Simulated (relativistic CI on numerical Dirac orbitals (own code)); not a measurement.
Slater and spin-orbit integrals, Th19+

These numbers are calculated, not measured: Dirac-Coulomb-Breit CI, orbitals from a KLI potential per configuration, model QED (radiative potential, 1s self-energy scaled to tabulated hydrogen-like ionisation energies), unscaled Slater integrals (own radial code, finite nucleus).

Slater integrals F^k, G^k are unscaled and averaged over j, outside the closed core [Kr] 4d10 4f14; ζ comes from projecting the Hamiltonian with its Breit term on Σ l·s of the shell.

- 5s2 5p6 5d3: F^2(5d,5d) = 127540, F^4(5d,5d) = 88030, ζ(5d) = 28107 cm⁻¹; <r>(5d) = 0.8253, <r^2>(5d) = 0.7644 (bohr units).
- 5s2 5p6 5d2 5f: F^2(5d,5d) = 127580, F^4(5d,5d) = 88039, ζ(5d) = 28307, F^2(5d,5f) = 114300, F^4(5d,5f) = 77417, G^1(5d,5f) = 140890, G^3(5d,5f) = 89754, G^5(5d,5f) = 65299, ζ(5f) = 3683.2 cm⁻¹; <r>(5d) = 0.8246, <r^2>(5d) = 0.7634, <r>(5f) = 0.951, <r^2>(5f) = 1.024 (bohr units).
- 5s2 5p5 5d4: ζ(5p) = 282080, F^2(5d,5d) = 127670, F^4(5d,5d) = 88111, F^2(5p,5d) = 132670, G^1(5p,5d) = 164450, G^3(5p,5d) = 104910, ζ(5d) = 28293 cm⁻¹; <r>(5p) = 0.737, <r^2>(5p) = 0.6075, <r>(5d) = 0.8243, <r^2>(5d) = 0.7627 (bohr units).

Question: Give the Racah parameters of the d shell in 5s2 5p6 5d3.

Answer: B = F²/49 − 5F⁴/441 = 1605 cm⁻¹ and C = 35F⁴/441 = 6986 cm⁻¹.

In this model ζ of a weakly bound d, f or g electron outside closed shells comes out too small, for d by up to a factor of two or three and at times with the wrong sign; that of an outer p electron is too small as well.

Averages of the first 10 configurations, taken without configuration mixing, which lowers the lowest level and can move excited configurations by several eV; other configurations of the list can lie among them:

```csv
Configuration,Parity,States,Average energy above the lowest level (eV)
5s2 5p6 5d3,even,120,17.6
5s2 5p6 5d2 5f,odd,630,135.2
5s2 5p5 5d4,odd,1260,136.4
5s2 5p6 5d2 6s,even,90,118.6
5s2 5p6 5d2 5g,even,810,230.2
5s 5p6 5d4,even,420,238.3
5s2 5p6 5d2 6p,odd,270,157.5
5s2 5p6 5d 5f 6s,odd,280,237.6
5s2 5p6 5d 6s 6p,odd,120,260.0
5s2 5p6 5d2 6d,even,450,206.8
```

The run behind this took 2.8 s on one thread of Arm Neoverse V2. The host was shared, so the time is rough.
